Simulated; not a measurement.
The thorium ion Th2+, 88 electrons, occupied as [Rn] 5f1 6d1 (the NIST ground configuration).

Calculated with a radial shooting solver on a logarithmic mesh with Libxc functionals: scalar-relativistic Kohn-Sham, PBE, spin-polarised, spherical densities, finite nucleus; open shells are filled with parallel spins first (spin-orbit coupling, left out, can overturn this in heavy ions); Fermi nuclear charge, rms radius 5.7848 fm.

Energy parts (hartree):
part                       energy
total                 -26432.8120
kinetic                30776.0032
electron-nucleus      -66600.8020
Hartree                 9845.1711
exchange-correlation    -453.1843

Orbitals (lengths in bohr, moments of r in powers of bohr; <r^-3> diverges for s and p1/2):
orbital  occ.  eigenvalue (hartree)  <r^-3>       <r^4>
1s down     1             -4039.444       -   2.202e-07
1s up       1             -4039.444       -   2.202e-07
2s up       1             -749.4037       -  0.00003048
2s down     1             -749.4031       -  0.00003048
2p up       3             -627.6567   43280  0.00002714
2p down     3             -627.6563   43280  0.00002714
3s up       1             -188.0630       -    0.001077
3s down     1             -188.0604       -    0.001077
3p up       3             -154.0476   10410    0.001264
3p down     3             -154.0449   10410    0.001264
3d up       5             -123.4235    1179   0.0009741
3d down     5             -123.4212    1179   0.0009741
4s up       1             -47.51013       -     0.02208
4s down     1             -47.50807       -     0.02208
4p up       3             -36.38156    2701     0.03038
4p down     3             -36.37982    2701     0.03037
4d up       5             -24.80502   277.6     0.03861
4d down     5             -24.80311   277.5     0.03860
4f up       7             -12.41026   61.15     0.04688
4f down     7             -12.40742   61.15     0.04685
5s up       1             -10.70493       -      0.4165
5s down     1             -10.69489       -      0.4157
5p up       3              -7.31868   615.9      0.6881
5p down     3              -7.30536   617.0      0.6863
5d up       5              -3.66687   50.49       1.489
5d down     5              -3.64933   50.65       1.481
6s up       1              -2.06603       -       10.36
6s down     1              -2.03708       -       10.26
6p up       3              -1.26320   98.19       24.09
6p down     3              -1.22953   99.14       23.92
6d up       1              -0.52003   4.541       136.7
5f up       1              -0.51622   4.023       25.82
5f down     0              -0.48738   4.104       24.93
6d down     0              -0.48430   4.510       138.0

The highest occupied level is 5f up at -14.047 eV. The spin density at the nucleus is -14.179 e/bohr^3 (1s 0.006, 2s -0.460, 3s -1.365, 4s 1.605, 5s -6.993, 6s -6.972). Spin moment in Bohr magnetons: 2. The electron density at the nucleus is 5.728e+06 e/bohr^3 (large components only).

Time and hardware: the run behind this took 0.41 s of wall time on one thread (processor not recorded).
